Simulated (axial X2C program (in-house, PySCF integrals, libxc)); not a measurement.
Spin–orbit effects down a group: molecules with Li (ions), MP2

Calculated with an in-house relativistic program for diatomic molecules, spin-free (one-electron X2C) or two-component (2c: spin–orbit coupling with atomic mean-field Coulomb and Gaunt terms, which also bring small scalar terms), in Dyall basis sets with cores contracted in-house; open shells are unrestricted.

Basis sets: At dyall-cv3z, Br dyall-cv3z, I dyall-cv3z, Li dyall-cv3z. Frozen shells (counts by l): LiBr⁺ Br 3s2p1d, Li 1s, 7 electrons correlated; LiI⁺ I 4s3p2d, Li 1s, 7 electrons correlated; LiAt⁺ At 5s4p3d1f, Li 1s, 7 electrons correlated. Where the outer core of a metal is frozen, bonds come out longer and ionisation energies lower.

| molecule | spin-free state | Re (Å) | ωe (cm⁻¹) | De (eV) | 2c state | Re 2c (Å) | ωe 2c (cm⁻¹) | De 2c (eV) |
| --- | --- | --- | --- | --- | --- | --- | --- | --- |
| LiBr⁺ | M_S = 1/2, Λ = 1 | 2.557 | 288.1 | 0.56 | Ω = 3/2 | 2.557 | 288.2 | 0.57 |
| LiI⁺ | M_S = 1/2, Λ = 1 | 2.759 | 282.2 | 0.65 | Ω = 3/2 | 2.762 | 282.0 | 0.67 |
| LiAt⁺ | M_S = 1/2, Λ = 1 | 2.838 | 277.1 | 0.70 | Ω = 3/2 | 2.861 | 271.9 | 0.75 |

Fragments in 2c: Br + Li+, I + Li+, At + Li+. Each entry is the lowest single determinant of a limited PBE0 search at one distance. De goes to single-determinant-based atoms at the same level (for ions the charge split of lowest energy) and is withheld (n/a) where an atom does not fit its ground term or J level. Main or longest-lived isotopes. Where the atoms have a lower orbital projection than the molecule, De at mean-field level may be about a tenth of an eV too small.

Cost: 6 timed runs behind this (inputs of 2 atoms) took 1.2 to 7.3 s of wall time each (median 1.9 s), on one thread of various AMD EPYC and Arm Neoverse processors. The hosts were shared with other jobs, which can slow a run.
